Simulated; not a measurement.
Consider the redistribution: `C[S][Al]([OH])[SiH3]` + `CB(F)[SiH3]` → `[CH3][Al]([OH])[SiH3]` + `CSB(F)[SiH3]`.

Gas-phase electronic energies from the program, PBE0-D4/def2-TZVP geometries. CCSD(T)/CBS adds triple-zeta CCSD(T) − MP2 to the extrapolated MP2 energy (def2 sets, frozen cores). DFT in def2-TZVPP. B3LYP here is the variant with VWN-RPA as its local correlation; programs differ in this. Each species was taken in one conformer, which may not be the lowest.

```tsv
level	ΔE (kcal/mol)	difference from CCSD(T)/CBS
PBE0-D4	7.5	-0.5
ωB97X-V	8.0	0.0
PBE	6.3	-1.7
r2SCAN	7.0	-1.0
PBE0	7.6	-0.4
B3LYP	7.8	-0.2
MP2/def2-TZVPP	7.4	-0.6
SCS-MP2/def2-TZVPP	7.9	-0.1
CCSD/def2-TZVPP	8.3	0.3
CCSD(T)/def2-TZVPP	7.6	-0.4
HF/def2-QZVPP	11.5	3.5
MP2/def2-QZVPP	7.6	-0.4
SCS-MP2/def2-QZVPP	8.2	0.2
HF/CBS(def2)	11.5	3.5
MP2/CBS(def2)	7.8	-0.2
CCSD/CBS(def2)	8.7	0.7
CCSD(T)/CBS	8.0	0
```

Largest T1 diagnostic among the species: 0.014.

In def2-TZVPP, CCSD(T) changes the Hartree–Fock value by −4.0 kcal/mol (the triples alone add −0.8 kcal/mol) and MP2 changes it by −4.2 kcal/mol. From PBE to PBE0 (25 % exact exchange), in def2-TZVPP and without D4, ΔE moves by +1.3 kcal/mol.

CCSD(T)/CBS has its own doubt, a few kJ/mol and more with outer-core shells, so smaller differences from it don't rank the levels.

Wall-clock times of runs on species here (10 to 12 atoms): PBE0-D4/def2-TZVPP single point (4 runs), 3.1 to 3.9 s each; CCSD(T)/def2-TZVPP single point (4 runs), 2.4 to 4.5 min each. They ran on 2 to 4 threads of various Arm Neoverse and Intel Xeon processors (where recorded). Some hosts were shared with other jobs. The program was a development build.
